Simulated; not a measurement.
Consider the redistribution: `P[SeH]` + `C[Si](C)([SiH3])Cl` → `C[Si](C)(P)Cl` + `[SiH3][SeH]`.

Isolated molecules relaxed with PBE0-D4/def2-TZVP; ΔE leaves out vibrations. CBS: MP2 limit from def2 TZ/QZ plus the TZ coupled-cluster correction, frozen cores. Functionals use def2-TZVPP. B3LYP here is the variant with VWN-RPA as its local correlation; programs differ in this. For Se outer-core shells are correlated without core-valence functions, which leaves a few kJ/mol of doubt a bond. Scalar relativity is left out up to krypton. One conformer a species, not always the lowest.

`P[SeH]`:

Z-matrix (Å, degrees):
```
P
Se 1 2.263
H 1 1.419 2 96.7
H 1 1.419 2 96.7 3 -93.8
H 2 1.468 1 92.8 3 -133.1
```

`C[Si](C)([SiH3])Cl`:

```xyz
14

C    -1.612   -0.661    0.676
Si   -0.235    0.408    0.013
C     1.003    0.824    1.345
Si    0.789   -0.548   -1.865
Cl   -1.081    2.191   -0.642
H    -2.359   -0.863   -0.095
H    -2.109   -0.166    1.514
H    -1.215   -1.618    1.028
H     0.508    1.320    2.183
H     1.782    1.488    0.964
H     1.480   -0.087    1.717
H     1.452   -1.833   -1.502
H     1.820    0.372   -2.416
H    -0.224   -0.826   -2.920
```

`C[Si](C)(P)Cl`:

Z-matrix (Å, degrees):
```
C
Si 1 1.862
H 1 1.094 2 110.4
H 1 1.093 2 110.4 3 -119.7
H 1 1.092 2 110.9 3 120.1
C 2 1.862 1 111.8 3 63.0
P 2 2.254 1 109.2 3 -64.6
Cl 2 2.074 1 108.2 3 -178.9
H 6 1.092 2 110.9 1 177.9
H 6 1.093 2 110.4 1 57.8
H 6 1.093 2 110.3 1 -62.1
H 7 1.424 2 92.7 1 76.2
H 7 1.421 2 93.3 1 169.7
```

`[SiH3][SeH]`:

```xyz
6

Si    0.490   -0.227   -0.200
Se   -1.645   -0.230    0.598
H     0.589    0.512   -1.484
H     0.818   -1.658   -0.413
H     1.433    0.370    0.777
H    -1.684    1.233    0.722
```

```json
{"level": "PBE-D4", "ΔE (kJ/mol)": "-59.0", "difference from CCSD(T)/CBS": "11.4"}
{"level": "r2SCAN-D4", "ΔE (kJ/mol)": "-67.2", "difference from CCSD(T)/CBS": "3.2"}
{"level": "PBE0-D4", "ΔE (kJ/mol)": "-63.8", "difference from CCSD(T)/CBS": "6.6"}
{"level": "B3LYP-D4", "ΔE (kJ/mol)": "-62.1", "difference from CCSD(T)/CBS": "8.3"}
{"level": "ωB97X-V", "ΔE (kJ/mol)": "-66.7", "difference from CCSD(T)/CBS": "3.7"}
{"level": "ωB97M-V", "ΔE (kJ/mol)": "-70.4", "difference from CCSD(T)/CBS": "0.0"}
{"level": "B2PLYP", "ΔE (kJ/mol)": "-66.6", "difference from CCSD(T)/CBS": "3.8"}
{"level": "PBE", "ΔE (kJ/mol)": "-58.0", "difference from CCSD(T)/CBS": "12.4"}
{"level": "r2SCAN", "ΔE (kJ/mol)": "-67.0", "difference from CCSD(T)/CBS": "3.4"}
{"level": "PBE0", "ΔE (kJ/mol)": "-63.1", "difference from CCSD(T)/CBS": "7.3"}
{"level": "B3LYP", "ΔE (kJ/mol)": "-60.5", "difference from CCSD(T)/CBS": "9.9"}
{"level": "HF/def2-TZVPP", "ΔE (kJ/mol)": "-68.9", "difference from CCSD(T)/CBS": "1.5"}
{"level": "MP2/def2-TZVPP", "ΔE (kJ/mol)": "-76.3", "difference from CCSD(T)/CBS": "-5.9"}
{"level": "SCS-MP2/def2-TZVPP", "ΔE (kJ/mol)": "-72.0", "difference from CCSD(T)/CBS": "-1.6"}
{"level": "CCSD/def2-TZVPP", "ΔE (kJ/mol)": "-68.9", "difference from CCSD(T)/CBS": "1.5"}
{"level": "CCSD(T)/def2-TZVPP", "ΔE (kJ/mol)": "-68.9", "difference from CCSD(T)/CBS": "1.5"}
{"level": "HF/def2-QZVPP", "ΔE (kJ/mol)": "-68.6", "difference from CCSD(T)/CBS": "1.8"}
{"level": "MP2/def2-QZVPP", "ΔE (kJ/mol)": "-77.0", "difference from CCSD(T)/CBS": "-6.6"}
{"level": "SCS-MP2/def2-QZVPP", "ΔE (kJ/mol)": "-72.8", "difference from CCSD(T)/CBS": "-2.4"}
{"level": "HF/CBS(def2)", "ΔE (kJ/mol)": "-68.6", "difference from CCSD(T)/CBS": "1.8"}
{"level": "MP2/CBS(def2)", "ΔE (kJ/mol)": "-77.8", "difference from CCSD(T)/CBS": "-7.4"}
{"level": "CCSD/CBS(def2)", "ΔE (kJ/mol)": "-70.3", "difference from CCSD(T)/CBS": "0.1"}
{"level": "CCSD(T)/CBS", "ΔE (kJ/mol)": "-70.4", "difference from CCSD(T)/CBS": "0"}
```

Largest T1 diagnostic among the species: 0.011.

From PBE to PBE0 (25 % exact exchange), in def2-TZVPP and without D4, ΔE moves by −5.1 kJ/mol.

CCSD(T)/CBS has its own doubt, a few kJ/mol and more with outer-core shells, so smaller differences from it don't rank the levels.

Wall times of runs on species here (5 to 14 atoms): PBE-D4/def2-TZVPP single point (4 runs), 1.1 to 3.5 s each on 2 to 4 threads, plus one NVIDIA H100 GPU for one of the runs; r2SCAN-D4/def2-TZVPP single point (4 runs), 2 to 3.9 s each on 2 to 4 threads, plus one NVIDIA H100 GPU for one of the runs; B97M-V/def2-TZVPP single point (3 runs), 3.2 to 6.5 s each on 2 to 4 threads; wB97M-V/def2-TZVPP single point (4 runs), 4.6 to 9 s each on 2 to 4 threads, plus one NVIDIA H100 GPU for one of the runs; CCSD(T)/def2-TZVPP single point (4 runs), 8.5 s to 2.7 min each on 2 to 4 threads, plus one NVIDIA H100 GPU for one of the runs; PBE0-D4/def2-TZVP vibrational analysis (3 runs), 33 s to 2.2 min each on 2 to 4 threads. They ran on various AMD EPYC and Intel Xeon processors (where recorded). Some hosts and some GPUs were shared with other jobs. The program was a development build.
